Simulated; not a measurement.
Species: C4H12AlIN2, SMILES `C[N](C)[Al]([I])[N](C)C` (C–N–Al–I torsion -20°, I–Al–N–C torsion -20°) (charge 0, multiplicity 1).

Give a relaxed geometry from B3LYP-D3(BJ)/def2-SVP.

Several could match; the one computed here: the end point of this relaxation, one of several conformers (outside a Z-matrix the atoms follow the SMILES, hydrogens last).
Bond lengths (Å): C1–N2 1.451, C1–H9 1.109, C1–H10 1.109, C1–H11 1.100, N2–C3 1.451, N2–Al4 1.782, C3–H12 1.109, C3–H13 1.109, C3–H14 1.100, Al4–I5 2.496, Al4–N6 1.782, N6–C7 1.451, N6–C8 1.451, C7–H15 1.100, C7–H16 1.109, C7–H17 1.109, C8–H18 1.109, C8–H19 1.109, C8–H20 1.100. Angles (°): N2–C1–H9 111.7, N2–C1–H10 111.7, N2–C1–H11 111.1, H9–C1–H10 107.0, H9–C1–H11 107.7, H10–C1–H11 107.5, C1–N2–C3 112.6, C1–N2–Al4 124.1, C3–N2–Al4 123.2, N2–C3–H12 111.3, N2–C3–H13 112.2, N2–C3–H14 111.3, H12–C3–H13 106.9, H12–C3–H14 107.3, H13–C3–H14 107.6, N2–Al4–I5 118.3, N2–Al4–N6 123.4, I5–Al4–N6 118.3, Al4–N6–C7 124.1, Al4–N6–C8 123.2, C7–N6–C8 112.6, N6–C7–H15 111.1, N6–C7–H16 111.7, N6–C7–H17 111.7, H15–C7–H16 107.5, H15–C7–H17 107.7, H16–C7–H17 107.0, N6–C8–H18 112.2, N6–C8–H19 111.3, N6–C8–H20 111.3, H18–C8–H19 106.9, H18–C8–H20 107.6, H19–C8–H20 107.3.
